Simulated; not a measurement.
All-electron atom: Pd XXIV in [Ar] 3d4 4d1 (not the ground configuration).

Method: non-relativistic Kohn-Sham, PW91, spin-polarised, spherical densities, point nucleus; open shells are filled with parallel spins first (spin-orbit coupling, left out, can overturn this in heavy ions); relativity is left out, which matters for an element this heavy; computed with a radial shooting solver on a logarithmic mesh with Libxc functionals.

Energy parts (hartree):
part                        energy
total                  -4619.49347
kinetic                 4618.36654
electron-nucleus      -10211.82491
Hartree                 1084.66451
exchange-correlation    -110.69960

Orbitals (lengths in bohr, moments of r in powers of bohr; r(90%) holds 90 % of the orbital's charge):
orbital,occ.,eigenvalue (hartree),r(90%)
1s up,1,-895.2244,0.0589
1s down,1,-895.2206,0.0589
2s up,1,-156.8124,0.220
2s down,1,-156.3716,0.220
2p up,3,-148.2047,0.198
2p down,3,-147.8840,0.198
3s up,1,-51.04818,0.534
3s down,1,-50.58449,0.535
3p up,3,-47.76580,0.527
3p down,3,-47.27567,0.528
3d up,4,-42.13900,0.490
3d down,0,-41.53948,0.493
4s up,0,-24.34354,1.03
4s down,0,-24.08188,1.03
4p up,0,-23.01981,1.05
4p down,0,-22.75095,1.05
4d up,1,-20.84670,1.06
4d down,0,-20.56188,1.06
4f up,0,-18.61701,0.998
4f down,0,-18.33425,0.999
5d up,0,-12.65737,1.77

The highest occupied level is 4d up at -567.27 eV. The configuration is held as typed, so some empty levels lie below it. Virial ratio -V/T = 2.00024.

Run time: the run behind this took 0.13 s on one thread of AMD EPYC 7R43. The host was shared with other jobs, which can slow a run.
